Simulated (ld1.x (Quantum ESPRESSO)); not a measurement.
# molybdenum: RRKJ pseudisation with PBE, scalar-relativistic reference atom.

ld1.x (Quantum ESPRESSO) 7.5 input, shortened:

```
&input
   title='Mo', zed=42., rel=1, dft='PBE', iswitch=3,
   config='[Kr] 4d5 5s1 5p0'
 /
 &inputp
   pseudotype=2, tm=.false., lloc=2,
   nlcc=.true., new_core_ps=.true.
 /
3
4S  1  0   2.00   0.00  1.55  1.55  0.0
4P  2  1   6.00   0.00  2.00  2.00  0.0
4D  3  2   5.00   0.00  2.20  2.20  0.0
 &test
   configts(1)='4s2 4p6 4d5 5s1 5p0'
 /
```

Occupied shells without a wave of their own: 5s. They enter only through the test configuration that unscreens the potential, and ld1.x also counts them in the model core charge.

All-electron outer shells of the reference configuration (PBE, scalar-relativistic, ld1.x):

```tsv
shell	level (eV)	outermost node (bohr)	outermost maximum (bohr)
3p	-379.25	0.17	0.38
3d	-220.98	–	0.32
4s	-64.35	0.51	0.99
4p	-38.49	0.52	1.08
5s	-4.09	1.34	2.93
4d	-3.75	0.53	1.38
5p	-1.04	1.54	4.11
```

Calculated quality:

```
Cutoffs needed           : 45 Ry and 70 Ry (the cutoffs (Ry, on a coarse ladder) from which the occupation-weighted sum of valence levels, in a spherical-Bessel basis at the reference potential, stays within 10 and 1 mRy of its value at 400 Ry)
Ghost test               : no extra level below or beside the all-electron valence levels (s, p, d, f tested) (spherical-Bessel basis up to 400 Ry, 20 bohr box)
Largest excitation error : -412 meV (all-electron minus pseudo) for 4s2 4p6 4d3 5s0 5p0, out of 7 test configurations
```

ld1.x takes every shell without a wave as core, so the model core holds the 5s electrons as well and exchange and correlation see them twice. This cancels in the reference configuration, but the file is broken for other ones, and its errors say nothing about a proper core correction.

Generation and tests took about 4.6 s on one core of a shared server CPU.
